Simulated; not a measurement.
An input meant for C17H26N, a doped nanocrystal cut from the lattice of diamond (N on an inner site) (charge 0, doublet).

```yaml
crystal:
  periodic: [false, false, false]
  atoms:
    - {symbol: C, position_ang: [-1.337239, -1.341783, -0.485045]}
    - {symbol: C, position_ang: [-1.320041, 0.417886, -2.259594]}
    - {symbol: C, position_ang: [-1.305906, 0.444577, 1.373344]}
    - {symbol: C, position_ang: [0.424228, -1.323135, -2.257682]}
    - {symbol: C, position_ang: [0.447515, -1.305075, 1.374886]}
    - {symbol: N, position_ang: [0.411651, 0.410712, -0.451938]}
    - {symbol: C, position_ang: [0.459759, 2.210564, 1.351045]}
    - {symbol: C, position_ang: [2.209702, 0.464067, 1.352615]}
    - {symbol: C, position_ang: [0.468161, 0.470924, 3.147061]}
    - {symbol: C, position_ang: [-2.221608, -0.469925, -1.391286]}
    - {symbol: C, position_ang: [-0.462757, -2.225443, -1.389397]}
    - {symbol: C, position_ang: [-0.445424, -0.451122, -3.163777]}
    - {symbol: C, position_ang: [-0.469166, -0.471095, 0.460582]}
    - {symbol: C, position_ang: [-0.436132, 1.268660, -1.361027]}
    - {symbol: C, position_ang: [-0.423520, 1.337195, 2.253222]}
    - {symbol: C, position_ang: [1.272184, -0.436278, -1.359362]}
    - {symbol: C, position_ang: [1.337140, -0.419858, 2.254975]}
    - {symbol: C, position_ang: [1.326693, 1.328454, 0.471382]}
    - {symbol: H, position_ang: [-1.970083, -1.975039, 0.170878]}
    - {symbol: H, position_ang: [-1.945831, 1.115623, -2.863599]}
    - {symbol: H, position_ang: [-1.925592, -0.222588, 2.000555]}
    - {symbol: H, position_ang: [-2.008577, 1.076372, 0.793926]}
    - {symbol: H, position_ang: [1.123898, -1.948162, -2.860186]}
    - {symbol: H, position_ang: [-0.218791, -1.925962, 2.001803]}
    - {symbol: H, position_ang: [1.081887, -2.006461, 0.796704]}
    - {symbol: H, position_ang: [-0.151339, 2.921871, 0.765206]}
    - {symbol: H, position_ang: [1.142196, 2.822343, 1.983473]}
    - {symbol: H, position_ang: [2.922164, -0.146673, 0.767756]}
    - {symbol: H, position_ang: [2.820122, 1.148078, 1.984638]}
    - {symbol: H, position_ang: [-0.151848, -0.149638, 3.820525]}
    - {symbol: H, position_ang: [1.111620, 1.116404, 3.780332]}
    - {symbol: H, position_ang: [-2.833578, -1.125880, -2.041645]}
    - {symbol: H, position_ang: [-2.925153, 0.151366, -0.807775]}
    - {symbol: H, position_ang: [-1.116863, -2.839168, -2.039976]}
    - {symbol: H, position_ang: [0.159162, -2.927287, -0.804562]}
    - {symbol: H, position_ang: [-1.075567, -1.083216, -3.820520]}
    - {symbol: H, position_ang: [0.190949, 0.185584, -3.808567]}
    - {symbol: H, position_ang: [-1.054114, 1.944386, -0.738720]}
    - {symbol: H, position_ang: [0.292163, 1.878283, -1.939279]}
    - {symbol: H, position_ang: [-1.074762, 1.988657, 2.875285]}
    - {symbol: H, position_ang: [1.949027, -1.051759, -0.735689]}
    - {symbol: H, position_ang: [1.880594, 0.292723, -1.938017]}
    - {symbol: H, position_ang: [1.989258, -1.069155, 2.878410]}
    - {symbol: H, position_ang: [1.902318, 1.904470, -0.298860]}
basis:
  gaussian: {orbitals: def2-mTZVPP, fitting: {mean_field: def2-universal-jkfit}}
magnetization: {spin_polarized: true, initial_magnetization: 9}
hamiltonian: {xc: {name: PBE}, dispersion: d3bjatm}
scf: {omitted_lower_state_checks: [starts]}
```

```sh
$ dft run in.yaml --threads 2 --pin off --events-out ev --progress --plain --max-ram 31744MiB --backend cuda --devices 0, --max-vram 18GiB
```

Shortened log:

```
Functional definition: PBE
1820 factors; integrals over basis functions are off by at most 3.9e-1 eV
mean field evaluation 1: about -19425.7469 eV, gradient 1.1e2 eV
mean field evaluation 2: about -18788.8092 eV, gradient 3.8e2 eV
mean field evaluation 4: about -19361.5723 eV, gradient 1.4e2 eV
mean field evaluation 8: about -19455.6850 eV, gradient 6.7e1 eV
mean field evaluation 16: about -19486.8198 eV, gradient 3.1e-2 eV
mean field evaluation 32: about -19486.8203 eV, gradient 6.5e-5 eV
mean field -19486.82031593 eV, -716.1274379692 hartree, gradient 1.8e-6 eV, S^2 24.753740; 0 other end points of the search recorded, 0 dependent functions left out
reference -19486.82038544 eV, -716.1274405237 hartree; 72, 63 occupied and 405, 414 virtual orbitals, 1820 factors
Total energy: -19488.65036865 eV, -716.1946911661 hartree
Checks for a lower state left out: starts
```

**Question.** Something in this input is off. What?

**Answer.** The spin is set far too high (9 unpaired electrons typed, 1 in the doublet as meant). The calculation finished and met its thresholds. The result belongs to that input, not to the species as meant.

Timing: the calculation behind this (44 atoms in its input) took 13 s on one NVIDIA H100 GPU, with 2 threads of AMD EPYC 7R13. The host and GPU were shared with other jobs. The program was a development build.
